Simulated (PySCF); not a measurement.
# What settings do to a single point of At3

The sound run of At3 (doublet) uses PySCF 2.14.0, UKS TPSS, At def2-SVP with ECP60; non-relativistic Hamiltonian with scalar-relativistic core potentials where named; density fitting; no spin-orbit coupling, grid (50, 194), threshold 1e-8 Eh and 55 cycles, at the relaxed geometry:

```xyz
3

At    0.0000    0.0000    3.0541
At    0.0000    0.0000    0.0000
At    0.0000    0.0000   -3.0541
```

There At1 has a Mulliken charge of -0.08 e and the dipole about the centre of mass is 0.00 D. Each run below changes one thing and starts from free metal ions and neutral atoms unless it says otherwise; with 55 cycles, smearing, a level shift and second-order steps follow where DIIS fails, and their cycles count. Energy shifts count from the sound run.

```
                                 change    outcome  cycles  energy shift (eV)  largest force component (eV/Å)  charge on At1 (e)  dipole about the centre of mass (D)
At3 put 0.8 Å from At1, limit 56 cycles  converged      22            1510.97                         6984.49               2.82                                 2.50
                        threshold 0.001  converged       4             0.0490                            0.07              -0.12                                 0.00
```

**Question.** One further run converged with energy shift (eV) -0.0563, largest force component (eV/Å) 0.01, charge on At1 (e) -0.08, dipole about the centre of mass (D) 0.00. Which change was it?
A. grid (99, 590)
B. start from a density of up to 30 smeared cycles (not counted)
C. cycle limit 3

**Answer.** A.

**Question.** And the other changes listed?

**Answer.** 
```json
{"change": "cycle limit 3", "outcome": "not converged", "cycles": "3", "energy shift (eV)": "–", "largest force component (eV/Å)": "–", "charge on At1 (e)": "–", "dipole about the centre of mass (D)": "–"}
{"change": "start from a density of up to 30 smeared cycles (not counted)", "outcome": "converged", "cycles": "103", "energy shift (eV)": "0.0000", "largest force component (eV/Å)": "0.00", "charge on At1 (e)": "-0.08", "dipole about the centre of mass (D)": "0.00"}
```

Unsound on purpose, so not properties of the compound: At3 put 0.8 Å from At1, limit 56 cycles.

Started from ions, an open shell can land on another state than the sound run's, and that then enters the shifts.

Forces carry noise of the integration grid, about 0.01 to 0.03 eV/Å.

No frequency check is given that shows the relaxed geometry to be a minimum. Open shells may have lower solutions than the one found.

Cost: 7 timed runs behind this (inputs of 3 atoms; 1 unconverged or failed) lasted 0.9 to 95 s of wall time each (median 23 s), on 2 threads of Arm Neoverse V2. The hosts were shared, so the times are rough.
